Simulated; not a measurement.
Two isomers of C3H5B: A = `BC1=CC1`, B = `B1C=CC1`.

Calculated with an electronic-structure code (gas phase, PBE0-D4/def2-TZVP geometries, no zero-point term in ΔE). CBS: MP2 limit from def2 TZ/QZ plus the TZ coupled-cluster correction, frozen cores. DFT in def2-TZVPP. B3LYP here is the variant with VWN-RPA as its local correlation; programs differ in this.

(1) Which is lower in electronic energy at CCSD(T)/CBS, and by how much? (Estimate.)

(2) Give E(B) − E(A) in kcal/mol with LDA (SPW92), B3LYP, PBE-D4, CCSD/def2-TZVPP, MP2/def2-TZVPP, r2SCAN-D4, PBE0-D4. (An estimate is asked.)

(3) Does the order hold for the free energy at 298.15 K (harmonic terms from PBE0-D4)? (Best estimate.)

Largest T1 diagnostic: 0.011.

## Answers

(1) The program gave: B, by 28.9 kcal/mol.

(2) The program gave: LDA (SPW92) -28.4, B3LYP -28.7, PBE-D4 -27.3, CCSD/def2-TZVPP -29.6, MP2/def2-TZVPP -27.7, r2SCAN-D4 -27.7, PBE0-D4 -29.6. None reverses the order clearly.

(3) The calculation gave: Yes: G(B) − G(A) = -27.0 kcal/mol.

From PBE to PBE0 (25 % exact exchange), in def2-TZVPP and without D4, E(B) − E(A) moves by −2.3 kcal/mol. In def2-TZVPP, CCSD(T) changes the Hartree–Fock value by +5.0 kcal/mol (the triples alone add +1.1 kcal/mol) and MP2 changes it by +5.8 kcal/mol.

Wall-clock times of runs on species here (9 atoms): PBE-D4/def2-TZVPP single point (2 runs), 1.4 to 2.6 s each; PBE0-D4/def2-TZVP vibrational analysis (2 runs), 60 s to 1.8 min each. They ran on 2 threads of Arm Neoverse V1 or Intel Xeon Platinum 8581C. The hosts were shared, so the times are rough. The program was a development build.
